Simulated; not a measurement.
Coupled-cluster diagnostics for Cu(amdMe)(C2H4) (C₆H₁₃CuN₂).

Geometry of the singlet (PBE-D4/def2-SVP):

```
atom   x (Å)   y (Å)   z (Å)
 Cu1  -1.252   0.243  -0.392
  N2   0.514  -0.576  -0.875
  C3   1.243  -1.314  -1.868
  C4   1.020  -0.185   0.301
  C5   2.430  -0.453   0.766
  N6   0.130   0.493   1.037
  C7   0.417   1.007   2.345
  H8   2.156  -0.786  -2.241
  H9   0.595  -1.481  -2.751
 H10   1.575  -2.325  -1.524
 H11   2.985   0.502   0.887
 H12   2.991  -1.092   0.061
 H13   2.424  -0.945   1.760
 H14  -0.446   1.597   2.712
 H15   1.305   1.687   2.374
 H16   0.607   0.210   3.109
 C17  -3.136   0.889  -0.315
 C18  -2.892   0.214  -1.525
 H19  -3.647   0.384   0.523
 H20  -3.128   1.992  -0.269
 H21  -2.686   0.773  -2.454
 H22  -3.205  -0.835  -1.663
```

Correlated methods freeze 17 core orbitals.

(1) Estimate the CCSD(T) correlation energy, the shares of MP2 and (T), T1 and the reference's ⟨S²⟩ for: charge 0, singlet, own geometry in def2-TZVPP; and the rough time on 2 threads of AMD EPYC 7R13 on a shared host and a share (18 GiB) of an NVIDIA H100 80GB HBM3.

## Answers

(1) 
| state | basis | correlation (eV) | MP2 share (%) | (T) share (%) | T1 | ⟨S²⟩ (pure) | wall time | remarks |
| --- | --- | --- | --- | --- | --- | --- | --- | --- |
| charge 0, singlet, own geometry | def2-TZVPP | -56.728 | 96.9 | 4.7 | 0.021 | 0.00 (0.00) | 2.5 min | restricted SCF unstable |
Customary marks for T1 are 0.02 (closed shells), 0.045 (open shells) and about 0.05 (3d metals). T1 exceeds 0.02 in 1 of 1 rows and 0.045 in 0; the higher it lies, the less the single-reference result can be trusted.
